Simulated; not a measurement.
The numbers below are computed, except where a source is named.
The curium ion Cm+ inside a hard spherical wall (all orbitals vanish at R), configuration held at [Rn] 5f7 7s2 and not refilled when levels cross. Level of theory: scalar-relativistic Kohn-Sham, PBEsol, spin-polarised, spherical densities, finite nucleus; open shells are filled with parallel spins first (spin-orbit coupling, left out, can overturn this in heavy ions); Fermi nuclear charge, rms radius 5.8153 fm (a radial shooting solver on a logarithmic mesh with Libxc functionals). Eigenvalues in eV for spin up, with the zero of energy where the potential of the charges vanishes at infinity; a dash marks a level that is unbound or too diffuse for the functional's potential to be trusted. A positive occupied level is held by the wall or, in an anion where self-interaction has pushed it up, behind a barrier. The pressure on the wall is -dE/dV.

[
 {"R (bohr)": "free", "E (hartree)": "-31191.9166", "kinetic (hartree)": "37319.621", "e(6s)": "-65.269", "e(6p)": "-34.826", "e(5f)": "-16.116", "e(7s)": "-10.747", "e(6d, empty)": "-9.183", "e(7p, empty)": "-5.935", "pressure (GPa)": "0"},
 {"R (bohr)": "20", "E (hartree)": "-31191.9166", "kinetic (hartree)": "37319.621", "e(6s)": "-65.269", "e(6p)": "-34.826", "e(5f)": "-16.116", "e(7s)": "-10.747", "e(6d, empty)": "-9.183", "e(7p, empty)": "-5.935", "pressure (GPa)": "< 0.0001"},
 {"R (bohr)": "15", "E (hartree)": "-31191.9166", "kinetic (hartree)": "37319.621", "e(6s)": "-65.269", "e(6p)": "-34.826", "e(5f)": "-16.116", "e(7s)": "-10.747", "e(6d, empty)": "-9.183", "e(7p, empty)": "-5.934", "pressure (GPa)": "< 0.0001"},
 {"R (bohr)": "12", "E (hartree)": "-31191.9165", "kinetic (hartree)": "37319.621", "e(6s)": "-65.268", "e(6p)": "-34.825", "e(5f)": "-16.115", "e(7s)": "-10.746", "e(6d, empty)": "-9.182", "e(7p, empty)": "-5.927", "pressure (GPa)": "0.000262"},
 {"R (bohr)": "10", "E (hartree)": "-31191.9163", "kinetic (hartree)": "37319.624", "e(6s)": "-65.255", "e(6p)": "-34.812", "e(5f)": "-16.102", "e(7s)": "-10.735", "e(6d, empty)": "-9.171", "e(7p, empty)": "-5.871", "pressure (GPa)": "0.00735"},
 {"R (bohr)": "8", "E (hartree)": "-31191.9129", "kinetic (hartree)": "37319.662", "e(6s)": "-65.121", "e(6p)": "-34.682", "e(5f)": "-15.969", "e(7s)": "-10.613", "e(6d, empty)": "-9.053", "e(7p, empty)": "-5.483", "pressure (GPa)": "0.183"},
 {"R (bohr)": "7", "E (hartree)": "-31191.9026", "kinetic (hartree)": "37319.750", "e(6s)": "-64.858", "e(6p)": "-34.428", "e(5f)": "-15.708", "e(7s)": "-10.335", "e(6d, empty)": "-8.812", "e(7p, empty)": "-4.791", "pressure (GPa)": "0.871"},
 {"R (bohr)": "6", "E (hartree)": "-31191.8661", "kinetic (hartree)": "37319.998", "e(6s)": "-64.250", "e(6p)": "-33.849", "e(5f)": "-15.103", "e(7s)": "-9.539", "e(6d, empty)": "-8.212", "e(7p, empty)": "-3.084", "pressure (GPa)": "4.15"},
 {"R (bohr)": "5", "E (hartree)": "-31191.7374", "kinetic (hartree)": "37320.714", "e(6s)": "-62.941", "e(6p)": "-32.627", "e(5f)": "-13.782", "e(7s)": "-7.234", "e(6d, empty)": "-6.726", "e(7p, empty)": "1.255", "pressure (GPa)": "21.5"},
 {"R (bohr)": "3", "E (hartree)": "-31188.5605", "kinetic (hartree)": "37335.352", "e(6s)": "-49.991", "e(6p)": "-19.535", "e(5f)": "0.554", "e(7s)": "30.111", "e(6d, empty)": "13.041", "e(7p, empty)": "55.337", "pressure (GPa)": "1550"},
 {"R (bohr)": "2.5", "E (hartree)": "-31183.2726", "kinetic (hartree)": "37357.023", "e(6s)": "-36.558", "e(6p)": "-3.416", "e(5f)": "15.571", "e(7s)": "76.639", "e(6d, empty)": "36.991", "e(7p, empty)": "113.87", "pressure (GPa)": "6520"}
]

Timing: 11 timed runs behind this took 0.4 to 0.5 s of wall time each (median 0.46 s), on one thread (processor not recorded).
